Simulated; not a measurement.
Reactions of `[SiH3]NPS`.

Isolated molecules relaxed with PBE0-D4/def2-TZVP; ΔE leaves out vibrations. CCSD(T)/CBS is the MP2 limit (def2-TZVPP, def2-QZVPP) plus CCSD(T) − MP2 in def2-TZVPP, frozen cores. This one scheme is used for every species, atoms too. DFT in def2-TZVPP. No spin–orbit coupling; open shells (•) take unrestricted orbitals. Spin–orbit coupling would lower the free atoms: a little for S, Si. def2 core potentials past Kr. For As, Ga, Sn outer-core shells are correlated without core-valence functions, so the limit isn't a true one: a few kJ/mol of doubt a bond, and 10 to 20 or more in all where bonds break to atoms. Scalar relativity is left out up to krypton. One conformer a species, not always the lowest. Close contacts that the SMILES don't draw, and that count in the energies: Ga···S 2.53 Å in `S[PH][GaH2]`.

```json
{"reaction": "`[SiH3]NPS` + `N[SiH2]N` → `PS` + `N[SiH](N)N[SiH3]`", "ωB97M-V (kcal/mol)": "-17.8"}
{"reaction": "`[SiH3]NPS` + `BN` → `NBPS` + `N[SiH3]`", "ωB97M-V (kcal/mol)": "2.3"}
{"reaction": "`[SiH3]NPS` + `[OH][SnH3]` → `OPS` + `[SiH3][NH][SnH3]`", "ωB97M-V (kcal/mol)": "2.0"}
{"reaction": "`[SiH3]NPS` + `NBC(N)[SiH3]` → `NBPS` + `NC([SiH3])N[SiH3]`", "ωB97M-V (kcal/mol)": "19.7"}
{"reaction": "`[SiH3]NPS` + `[GaH3]` → `S[PH][GaH2]` + `N[SiH3]`", "ωB97M-V (kcal/mol)": "-11.7"}
{"reaction": "`[SiH3]NPS` + `[GaH2][AsH2]` → `S[PH][GaH2]` + `[SiH3]N[AsH2]`", "ωB97M-V (kcal/mol)": "10.5"}
{"reaction": "`[SiH3]NPS` → 6 H• + N• + P• + S• + Si•", "ωB97M-V (kcal/mol)": "727.2"}
```

Problem. Give the CCSD(T)/CBS values in the same order. (Best estimate.)

Solution. The program gave: -17.7, 1.4, 1.9, 18.8, -14.4, 9.3, 719.5 kcal/mol.

Largest T1 diagnostic: 0.014, for `S[PH][GaH2]`.

Wall-clock times of runs on species here (4 to 15 atoms): PBE0-D4/def2-TZVPP single point (16 runs), 0.6 to 8 s each on 2 to 4 threads, plus one NVIDIA H100 GPU for one of the runs; PBE0-D4/def2-TZVP vibrational analysis (13 runs), 9 s to 3.3 min each on 2 to 4 threads. They ran on various AMD EPYC and Arm Neoverse processors (where recorded). Some hosts and some GPUs were shared with other jobs. The program was a development build.
